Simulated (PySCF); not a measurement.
FS, charge -1, singlet, geometry from GFN2-xTB (a state made from the parent by changing its charge) (in this run its highest filled SCF level lies above zero, so its values depend strongly on the basis, on diffuse functions most of all); B3LYP/6-31G, TDA run with PySCF.

Input for PySCF:
```python
from pyscf import gto, scf, dft, tdscf

mol = gto.M(
    atom='''
F    -0.000000   -0.000000   -1.116780
S     0.000000    0.000000    0.628189
''',
    basis='6-31g',
    charge=-1,
    spin=0,
    verbose=4,
)

mf = dft.RKS(mol)
mf.xc = 'b3lyp'
mf.kernel()
td = mf.TDA()
td.nstates = 5
td.kernel()
td.analyze()
```

Output, abridged:

```
PySCF version 2.14.0

[INPUT] verbose = 4
[INPUT] num. atoms = 2
[INPUT] num. electrons = 26
[INPUT] charge = -1
[INPUT] spin (= nelec alpha-beta = 2S) = 0
[INPUT] symmetry False subgroup None
[INPUT] Mole.unit = angstrom
[INPUT] Symbol           X                Y                Z      unit          X                Y                Z       unit  Magmom
[...]
nuclear repulsion = 43.6692676904174
number of shells = 12
number of NR pGTOs = 68
number of NR cGTOs = 22
basis = 6-31g
ecp = {}

******** <class 'pyscf.dft.rks.RKS'> ********
method = RKS
initial guess = minao
damping factor = 0
level_shift factor = 0
DIIS = <class 'pyscf.scf.diis.CDIIS'>
diis_start_cycle = 1
diis_space = 8
diis_damp = 0
SCF conv_tol = 1e-09
SCF conv_tol_grad = None
SCF max_cycles = 50
direct_scf = True
direct_scf_tol = 1e-13
XC library pyscf.dft.libxc version 7.1.2
    S. Lehtola, C. Steigemann, M. J. T. Oliveira, and M. A. L. Marques,  SoftwareX 7, 1–5 (2018)
XC functionals = b3lyp
    P. J. Stephens, F. J. Devlin, C. F. Chabalowski, and M. J. Frisch,  J. Phys. Chem. 98, 11623 (1994)
radial grids:
    Treutler-Ahlrichs [JCP 102, 346 (1995); DOI:10.1063/1.469408] (M4) radial grids

becke partition: Becke, JCP 88, 2547 (1988); DOI:10.1063/1.454033
pruning grids: <function nwchem_prune>
grids dens level: 3
symmetrized grids: False
atomic radii adjust function: <function treutler_atomic_radii_adjust>
small_rho_cutoff = 0
Set gradient conv threshold to 3.16228e-05
Initial guess from minao.
tot grids = 33144
init E= -497.914953988064
[...]
cycle= 1 E= -497.928010007104  delta_E= -0.0131  |g|= 0.556  |ddm|= 1.52
[...]
cycle= 2 E= -497.873912577415  delta_E= 0.0541  |g|= 0.831  |ddm|= 1.01
[...]
cycle= 3 E= -497.983841372932  delta_E= -0.11  |g|= 0.104  |ddm|= 0.537
[...]
cycle= 4 E= -497.987231493647  delta_E= -0.00339  |g|= 0.0129  |ddm|= 0.164
[...]
cycle= 5 E= -497.987270381128  delta_E= -3.89e-05  |g|= 0.00128  |ddm|= 0.0143
[...]
cycle= 6 E= -497.987270775877  delta_E= -3.95e-07  |g|= 7.36e-05  |ddm|= 0.00141
[...]
cycle= 7 E= -497.987270778268  delta_E= -2.39e-09  |g|= 3.55e-06  |ddm|= 0.000126
[...]
cycle= 8 E= -497.987270778272  delta_E= -3.75e-12  |g|= 4.38e-07  |ddm|= 4.96e-06
[...]
Extra cycle  E= -497.987270778272  delta_E= -2.27e-13  |g|= 7.85e-07  |ddm|= 8.88e-07
converged SCF energy = -497.987270778272

******** <class 'pyscf.tdscf.rks.TDA'> for <class 'pyscf.dft.rks.RKS'> ********
nstates = 5 singlet
deg_eia_thresh = 1.000e-03
wfnsym = None
conv_tol = 1e-05
eigh lindep = 1e-12
eigh level_shift = 0
eigh max_cycle = 100

Excitation energies (eV)
[ 3.38251459  3.38251459  7.62627156  7.62627156 11.86256203]

** Singlet excitation energies and oscillator strengths **
Excited State   1:      3.38251 eV    366.54 nm  f=0.0029
      13 -> 14       -0.70588
Excited State   2:      3.38251 eV    366.54 nm  f=0.0029
      12 -> 14        0.70588
Excited State   3:      7.62627 eV    162.58 nm  f=0.0070
      10 -> 14        0.70527
Excited State   4:      7.62627 eV    162.58 nm  f=0.0070
      11 -> 14        0.70527
Excited State   5:     11.86256 eV    104.52 nm  f=1.2534
       9 -> 14       -0.67639
       9 -> 16       -0.10059

** Transition electric dipole moments (AU) **
state          X           Y           Z        Dip. S.      Osc.
  1         0.0202      0.1848     -0.0000      0.0346      0.0029
  2        -0.1848      0.0202      0.0000      0.0346      0.0029
  3        -0.1559      0.1142      0.0000      0.0374      0.0070
  4        -0.1142     -0.1559     -0.0000      0.0374      0.0070
  5         0.0000      0.0000      2.0767      4.3126      1.2534

** Transition velocity dipole moments (imaginary part, AU) **
state          X           Y           Z        Dip. S.      Osc.
  1        -0.0071     -0.0648     -0.0000      0.0043      0.0228
  2         0.0648     -0.0071     -0.0000      0.0043      0.0228
  3        -0.0690      0.0505      0.0000      0.0073      0.0174
  4        -0.0505     -0.0690     -0.0000      0.0073      0.0174
  5         0.0000      0.0000      0.6175      0.3813      0.5831

** Transition magnetic dipole moments (imaginary part, AU) **
state          X           Y           Z
  1         0.8628     -0.0941      0.0000
  2         0.0941      0.8628     -0.0000
  3         0.3433      0.4687     -0.0000
  4        -0.4687      0.3433      0.0000
  5         0.0000     -0.0000      0.0000
```
